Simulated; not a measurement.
A set of 12 reactions (substitution), with CCSD(T)/CBS values in kJ/mol:

```json
{"reaction": "`FC(F)(F)C(F)(F)F` + H₂Te → `FC(F)(F)[TeH]` + `FC(F)F`", "ΔE": "7.9"}
{"reaction": "`C#[C][SnH]([CH3])[Cl]` + `CCO` → `C#COCC` + `[CH3][SnH2][Cl]`", "ΔE": "106.8"}
{"reaction": "`[CH3][InH][O][SiH3]` + `C[CH2][Ge][OH]` → `C[CH2][Ge][O]C` + `[SiH3][O][InH2]`", "ΔE": "84.7"}
{"reaction": "`C[CH2][InH][F]` + `OC(F)(F)F` → `CCOC(F)(F)F` + `[F][InH2]`", "ΔE": "51.4"}
{"reaction": "`[SiH3]OCS` + `CCN` → `CCNCS` + `O[SiH3]`", "ΔE": "-29.2"}
{"reaction": "`CCCC(O)CCC` + CH₃SH → `CCCSC` + `CCCCO`", "ΔE": "12.2"}
{"reaction": "`[SiH3]C1=C[SiH2]1` + `OCF` → `FCOC1=C[SiH2]1` + SiH₄", "ΔE": "73.1"}
{"reaction": "`C=COCOC` + `N=C(F)Cl` → `C/N=C(/F)Cl` + `C=COCO`", "ΔE": "-18.5"}
{"reaction": "`OBC[SiH3]` + HBr → `OBCBr` + SiH₄", "ΔE": "62.2"}
{"reaction": "`CCCCO` + H–F → `CCCCF` + H₂O", "ΔE": "-7.1"}
{"reaction": "`C[O][Ta]([OH])([OH])([F])[F]` + `N[SiH](N)O` → `CO[SiH](N)N` + `[OH][Ta]([OH])([OH])([F])[F]`", "ΔE": "21.3"}
{"reaction": "`[CH3][AlH][SH]` + `N=CS` → `CSC=N` + `[AlH2][SH]`", "ΔE": "39.4"}
```

Isolated molecules relaxed with PBE0-D4/def2-TZVP; ΔE leaves out vibrations. CBS: MP2 limit from def2 TZ/QZ plus the TZ coupled-cluster correction, frozen cores. This one scheme is used for every species. DFT in def2-TZVPP. B3LYP here is the variant with VWN-RPA as its local correlation; programs differ in this. Elements past krypton have def2 core potentials. For Br, Ge, In, Sn, Ta, Te outer-core shells are correlated without core-valence functions, which leaves a few kJ/mol of doubt a bond. Scalar relativity is left out up to krypton. One conformer a species, not always the lowest.

Task: Give the mean, mean absolute and largest difference (level minus CCSD(T)/CBS, kJ/mol) for: PBE-D4, r2SCAN-D4, PBE0-D4, ωB97X-V, B2PLYP, PBE, r2SCAN, PBE0, B3LYP, CCSD/def2-TZVPP, HF/def2-QZVPP, MP2/def2-QZVPP, HF/CBS(def2), CCSD/CBS(def2). (Estimate.)

Result: the program gave:
```tsv
level	mean	mean absolute	largest
PBE-D4	-6.1	7.1	-30.6
r2SCAN-D4	-4.0	6.0	-24.5
PBE0-D4	-4.2	5.4	-25.6
ωB97X-V	-4.7	7.2	-20.3
B2PLYP	-3.2	4.9	-13.7
PBE	-6.0	7.8	-30.9
r2SCAN	-4.1	6.2	-24.6
PBE0	-4.3	5.8	-26.1
B3LYP	-5.7	8.3	-24.7
CCSD/def2-TZVPP	0.1	3.8	10.5
HF/def2-QZVPP	-4.7	11.3	-28.1
MP2/def2-QZVPP	1.4	3.9	9.1
HF/CBS(def2)	-4.7	11.3	-28.1
CCSD/CBS(def2)	0.1	1.2	2.9
```

The largest T1 diagnostic in the set is 0.018, for `[OH][Ta]([OH])([OH])([F])[F]` (customary mark 0.02).

CCSD(T)/CBS is a level of theory with its own doubt, and the functionals carry their triple-zeta basis error, so these figures describe this set and don't rank the functionals.

Wall times of runs on species here (2 to 24 atoms): PBE-D4/def2-TZVPP single point (46 runs), 0.2 to 14 s each on 2 to 4 threads, plus one NVIDIA H100 GPU for 6 of the runs; wB97X-V/def2-TZVPP single point (46 runs), 0.4 to 15 s each on 2 to 4 threads, plus one NVIDIA H100 GPU for 6 of the runs; MP2/def2-QZVPP single point (34 runs), 3.2 to 47 s each on 2 to 4 threads, plus one NVIDIA H100 GPU for 9 of the runs; PBE0-D4/def2-TZVP vibrational analysis (35 runs), 0.8 s to 4.7 min each on 2 to 4 threads, plus one NVIDIA H100 GPU for 4 of the runs. They ran on various AMD EPYC, Arm Neoverse and Intel Xeon processors (where recorded). Some hosts and some GPUs were shared with other jobs. The program was a development build.
